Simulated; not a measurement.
Values are calculated unless marked as measured or tabulated.
Q: All-electron atom: Lr V in [Rn] 5f13. Level of theory: Dirac Kohn-Sham, PBE, spin-unpolarised, spherical densities, finite nucleus; open shells are shared between the two j in proportion to 2j + 1; Fermi nuclear charge, rms radius 5.95 fm (estimated from 0.836 A^(1/3) + 0.57 fm) (a radial shooting solver on a logarithmic mesh with Libxc functionals). Some entries of the table are withheld. Estimate them.

| orbital | occ. | eigenvalue (eV) | <1/r> (bohr^-1) |
|---|---|---|---|
| 1s1/2 | 2 | -153295.6 | (1) |
| 2s1/2 | 2 | -29982.79 | 39.72 |
| 2p1/2 | 2 | -29085.22 | 39.87 |
| 2p3/2 | 4 | -22255.22 | 26.01 |
| 3s1/2 | 2 | -7862.548 | 14.21 |
| 3p1/2 | 2 | -7438.084 | 14.16 |
| 3p3/2 | 4 | -5818.705 | 10.47 |
| 3d3/2 | 4 | -5152.213 | (2) |
| 3d5/2 | 6 | -4848.701 | (3) |
| 4s1/2 | 2 | -2160.989 | 6.091 |
| 4p1/2 | 2 | -1960.310 | 5.992 |
| 4p3/2 | 4 | -1514.896 | 4.733 |
| 4d3/2 | 4 | -1199.356 | 4.562 |
| 4d5/2 | 6 | -1121.743 | 4.334 |
| 4f5/2 | 6 | -706.0192 | 4.103 |
| 4f7/2 | 8 | -684.0809 | 4.018 |
| 5s1/2 | 2 | -539.1051 | 2.781 |
| 5p1/2 | 2 | -454.3194 | 2.671 |
| 5p3/2 | 4 | -335.9014 | 2.184 |
| 5d3/2 | 4 | -211.9268 | 1.968 |
| 5d5/2 | 6 | -194.5379 | 1.875 |
| 6s1/2 | 2 | -112.4747 | 1.172 |
| 6p1/2 | 2 | -85.9484 | 1.056 |
| 6p3/2 | 4 | -65.9635 | 0.8553 |
| 5f5/2 | 5.57143 | -56.2278 | 1.402 |
| 5f7/2 | 7.42857 | -53.4304 | 1.362 |
| 6d3/2 | 0 | -36.7208 | 0.6302 |
| 7s1/2 | 0 | -35.5180 | 0.4886 |
| 6d5/2 | 0 | -35.1014 | 0.6007 |
| 7p1/2 | 0 | -28.7983 | 0.4327 |
| 7p3/2 | 0 | -24.9639 | 0.3811 |

A: 
(1) 1s1/2 <1/r> (bohr^-1): 152.6
(2) 3d3/2 <1/r> (bohr^-1): 10.38
(3) 3d5/2 <1/r> (bohr^-1): 9.735

Run time: the run behind this took 0.3 s (wall time) on one thread of Arm Neoverse N1. The host was shared with other jobs.
